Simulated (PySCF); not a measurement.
(1-methylcyclobutyl)silane (C5H12Si), SMILES C1C(CC1)([SiH3])C. Heavy atoms are numbered as in [CH3:1][C:2]1([SiH3:3])[CH2:4][CH2:5][CH2:6]1. Hydrogens are named by the atom that carries them.

The structure is a stationary point at B3LYP-D3(BJ)/def2-SVP.

Method: PBE/def2-TZVP run with PySCF.

ESP charges are fitted to the potential on shells at 1.4 to 2.0 van der Waals radii. Atomic charges (e), one atom of each kind:

| atom | Mulliken | ESP fit | IAO | meta-Löwdin |
|---|---|---|---|---|
| C1 (CH3) | ? | -0.78 | -0.43 | -0.34 |
| C2 | 0.08 | 0.62 | -0.20 | -0.14 |
| Si3 (SiH3) | 0.08 | 0.05 | 0.54 | 0.41 |
| C4 (CH2) | -0.19 | -0.41 | -0.27 | -0.21 |
| C5 (CH2) | ? | 0.02 | -0.27 | -0.21 |
| H on C1 | ? | 0.18 | 0.14 | 0.11 |
| H on Si3 | -0.03 | -0.04 | -0.11 | -0.08 |
| H on C4 | ? | 0.12 | 0.13 | 0.11 |
| H on C5 | 0.11 | 0.04 | 0.14 | 0.11 |

Question: Complete the blanks. (An estimate is asked for; the answer gives what the named calculation found.)

Answer: 
- C1 (CH3), Mulliken: -0.39
- C5 (CH2), Mulliken: -0.20
- H on C1, Mulliken: 0.12
- H on C4, Mulliken: 0.08

Computed Mayer and Wiberg (Löwdin basis) orders of the bonds:
```
bond    Mayer  Wiberg
------  -----  ------
C1–C2    0.92    1.23
C2–Si3   0.99    1.03
C2–C4    0.99    1.08
C4–C5    1.08    1.18
C2–C6    0.99    1.08
C5–C6    1.08    1.18
```
